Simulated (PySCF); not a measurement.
Isomers of C6H9FO2Si, mass 160.036 u with the commonest isotopes. Method used: PBE0/pcSseg-1 in PySCF (dipole) on a GFN2-xTB geometry, gas phase. One conformer each, none proved a minimum here; rigid rotors.

Question: Order these by rotational constant A, smallest first.
A. `[CH3:1][CH2:2][Si@H:3]([F:4])[C:5]1=[CH:6][CH2:7][O:8][C:9]1=[O:10]` with C1–C2–Si3–F4 -61°, C2–Si3–C5–C6 119°
B. `[CH2:1]=[CH:2][CH2:3][C:4]1=[C:5]([O:6][SiH2:7][OH:8])[C@H:9]1[F:10]` with C1–C2–C3–C4 -114°, C2–C3–C4–C5 -123°, C4–C5–O6–Si7 172°, C5–O6–Si7–O8 176°, O6–Si7–O8–H 35°
C. `[CH3:1][O:2][Si@@H:3]1[CH2:4][C:5]([C:6]([CH3:7])=[O:8])=[C:9]1[F:10]` with C1–O2–Si3–C4 175°, C4–C5–C6–C7 -175°
D. `[CH3:1][CH2:2][C@@H:3]1[CH:4]=[C:5]([SiH2:6][F:7])[C:8](=[O:9])[O:10]1` with C1–C2–C3–C4 54°, C4–C5–Si6–F7 -1°

Answer: D (1771 MHz), A (2078 MHz), C (2304 MHz), B (2915 MHz).

Question: Order these by rotational constant C, smallest first.
A. `[CH3:1][O:2][Si@@H:3]1[CH2:4][C:5]([C:6]([CH3:7])=[O:8])=[C:9]1[F:10]` with C1–O2–Si3–C4 175°, C4–C5–C6–C7 -175°
B. `[CH3:1][CH2:2][C@@H:3]1[CH:4]=[C:5]([SiH2:6][F:7])[C:8](=[O:9])[O:10]1` with C1–C2–C3–C4 54°, C4–C5–Si6–F7 -1°
C. `[CH2:1]=[CH:2][CH2:3][C:4]1=[C:5]([O:6][SiH2:7][OH:8])[C@H:9]1[F:10]` with C1–C2–C3–C4 -114°, C2–C3–C4–C5 -123°, C4–C5–O6–Si7 172°, C5–O6–Si7–O8 176°, O6–Si7–O8–H 35°
D. `[CH3:1][CH2:2][Si@H:3]([F:4])[C:5]1=[CH:6][CH2:7][O:8][C:9]1=[O:10]` with C1–C2–Si3–F4 -61°, C2–Si3–C5–C6 119°

Answer: C (416.0 MHz), A (534.8 MHz), D (570.2 MHz), B (619.0 MHz).

Question: Order these by radius of gyration √(Σ m r²/M), smallest first.
A. `[CH3:1][CH2:2][Si@H:3]([F:4])[C:5]1=[CH:6][CH2:7][O:8][C:9]1=[O:10]` with C1–C2–Si3–F4 -61°, C2–Si3–C5–C6 119°
B. `[CH3:1][O:2][Si@@H:3]1[CH2:4][C:5]([C:6]([CH3:7])=[O:8])=[C:9]1[F:10]` with C1–O2–Si3–C4 175°, C4–C5–C6–C7 -175°
C. `[CH2:1]=[CH:2][CH2:3][C:4]1=[C:5]([O:6][SiH2:7][OH:8])[C@H:9]1[F:10]` with C1–C2–C3–C4 -114°, C2–C3–C4–C5 -123°, C4–C5–O6–Si7 172°, C5–O6–Si7–O8 176°, O6–Si7–O8–H 35°
D. `[CH3:1][CH2:2][C@@H:3]1[CH:4]=[C:5]([SiH2:6][F:7])[C:8](=[O:9])[O:10]1` with C1–C2–C3–C4 54°, C4–C5–Si6–F7 -1°

Answer: D (2.348 Å), A (2.400 Å), B (2.476 Å), C (2.788 Å).

| SMILES | point group | Ia (u·Å²) | Ib (u·Å²) | Ic (u·Å²) | κ | μa (D) | μb (D) | μc (D) |
| --- | --- | --- | --- | --- | --- | --- | --- | --- |
| CC[C@@H]1C=C([SiH2]F)C(=O)O1 | C1 | 285.36 | 663.10 | 816.47 | -0.75 | 1.52 | 3.33 | 1.02 |
| C=CCC1=C(O[SiH2]O)[C@H]1F | C1 | 173.37 | 1100.69 | 1214.72 | -0.97 | 0.18 | 1.98 | 0.13 |
| CC[Si@H](F)C1=CCOC1=O | C1 | 243.15 | 714.76 | 886.38 | -0.82 | 0.49 | 2.95 | 1.31 |
| CO[Si@@H]1CC(C(C)=O)=C1F | C1 | 219.36 | 797.46 | 945.03 | -0.89 | 3.86 | 1.80 | 0.41 |

Cost: 4 timed runs behind this (PBE0/pcSseg-1 NMR shielding; inputs of 19 atoms) needed 38 s to 1.7 min of wall time each, on one thread of various Arm Neoverse and Intel Xeon processors. The hosts were shared, so the times are rough.
